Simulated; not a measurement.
Results of a calculation; reference values are marked as such.
Charge is removed step by step from the 6p (averaged over the sub-levels emptied) level of neutral francium, starting from [Rn] 7s1. Level of theory: Dirac Kohn-Sham, PBEsol, spin-unpolarised, spherical densities, finite nucleus; Fermi nuclear charge, rms radius 5.6951 fm (a radial shooting solver on a logarithmic mesh with Libxc functionals).

removed (e)  E - E(0) (eV)  eigenvalue (eV)  E minus straight line (eV)
0                    0.000          -12.565                       0.000
0.125                1.631          -13.540                      -0.451
0.25                 3.386          -14.540                      -0.778
0.375                5.267          -15.563                      -0.979
0.5                  7.278          -16.606                      -1.051
0.625                9.419          -17.668                      -0.991
0.75                11.695          -18.747                      -0.797
0.875               14.107          -19.841                      -0.467
1                   16.656          -20.951                       0.000

Removing the whole electron costs 16.656 eV by Delta-SCF, against 12.565 eV from minus the eigenvalue at the starting occupation. Slater's transition state (half an electron removed) gives 16.606 eV. Integrating minus the eigenvalue over the occupation (Janak's theorem) gives 16.656 eV. The mean slope of the eigenvalue, de/dn, is 8.39 eV per electron.

Timing: 9 timed runs behind this took 0.15 to 0.21 s of wall time each (median 0.16 s), on one thread (processor not recorded).
